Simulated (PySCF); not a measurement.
Frontier orbitals and the lowest excitations

Species: C8H9FO.
Numbering: `[CH:1]#[C:2]/[C:3](=[CH:4]\[CH2:5][F:6])[O:7][C:8](=[CH2:9])[CH3:10]` (hydrogens: H11 on C1; H12 on C4; H13, H14 on C5; H15, H16 on C9; H17, H18, H19 on C10)

Level of theory: TDDFT CAM-B3LYP/def2-SVPD, vertical, gas phase, core orbitals frozen in the response (PySCF). Isolated species at its PBE0-D3(BJ)/def2-SVP geometry (one conformer only). Torsions of this conformer, `[CH:1]#[C:2]/[C:3](=[CH:4]\[CH2:5][F:6])[O:7][C:8](=[CH2:9])[CH3:10]`: C3–C4–C5–F6 129°, C2–C3–O7–C8 -64°, C3–O7–C8–C9 -16°.

Kohn–Sham orbitals with the atoms that hold most of them (Löwdin shares over 4%, at most four atoms; ? is withheld):

```csv
orbital,ε (eV),atoms
LUMO+2,1.41,"C1 23%, C2 20%, H11 8%, C8 7%"
LUMO+1,1.29,"C1 21%, C10 13%, C9 9%, C2 8%"
LUMO,-0.17,?
HOMO,?,?
HOMO-1,-8.56,"C4 23%, C1 20%, C3 17%, C2 16%"
HOMO-2,-9.97,"C2 41%, C1 41%, O7 4%"
HOMO-3,-10.79,"C2 25%, C1 20%, O7 15%, C3 10%"
```

(1) Give the leading atoms of the HOMO.

(2) Give the leading atoms of the LUMO.

(3) What is the HOMO energy, and the HOMO–LUMO gap?

Results:

(1) C9 (bonded to C and 2 H) 35%; C8 (bonded to 2 C and O) 24%; O7 (bonded to 2 C) 18%; C4 (bonded to 2 C and H) 4%. By element: carbon 63% or more, oxygen 18%.

(2) C4 (bonded to 2 C and H) 24%; C3 (bonded to 2 C and O) 20%; C1 (bonded to C and H) 16%; C2 (bonded to 2 C) 14%.

(3) ε(HOMO) = -8.22 eV; the gap is 8.05 eV (0.2959 hartree).

Q: How does S1 compare with the orbital gap of 8.05 eV?

A: S1 is at 5.18 eV (f = 0.050), 2.87 eV below the gap, made of HOMO→LUMO (93%). 

Q: One configuration dominates each of S1, S2 and S3. Which, and how do the shares of the two leading atoms of either orbital change from the occupied to the empty one?

A: 
- S1 (5.18 eV, f 0.050), HOMO→LUMO (93%): C9 35% → at most 14%, C8 24% → at most 14%, C4 4% → 24%, C3 at most 5% → 20%
- S2 (5.55 eV, f 0.258), HOMO-1→LUMO (76%): C4 23% → 24%, C1 20% → 16%, C3 17% → 20%
- S3 (5.72 eV, f 0.030), HOMO-2→LUMO (75%): C2 41% → 14%, C1 41% → 16%, C4 at most 4% → 24%, C3 at most 4% → 20%

Löwdin shares depend on the basis, the more so with diffuse functions.

Timing: the TDDFT CAM-B3LYP/def2-SVPD run behind this (19 atoms in its input) took 13 min of wall time on one thread of Arm Neoverse N1, with a peak memory of 1.5 GiB. The host was shared with other jobs.
